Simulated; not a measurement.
Species: the indium ion In+. Configuration: [Kr] 4d10 5s2. Method: Dirac Kohn-Sham, revPBE, spin-unpolarised, spherical densities, point nucleus; computed with a radial shooting solver on a logarithmic mesh with Libxc functionals.

X-ray form factor f0, the Fourier transform of the density (f0(0) = 48):

| sin(theta)/lambda (1/angstrom) | f0 (electrons) |
|---|---|
| 0.05 | 47.273 |
| 0.1 | 45.320 |
| 0.15 | 42.644 |
| 0.2 | 39.709 |
| 0.25 | 36.796 |
| 0.3 | 34.044 |
| 0.4 | 29.234 |
| 0.5 | 25.441 |
| 0.6 | 22.576 |
| 0.8 | 18.737 |
| 1 | 16.036 |
| 1.25 | 13.089 |
| 1.5 | 10.517 |
| 2 | 7.120 |

The calculation behind this took 0.21 s on one thread (processor not recorded).
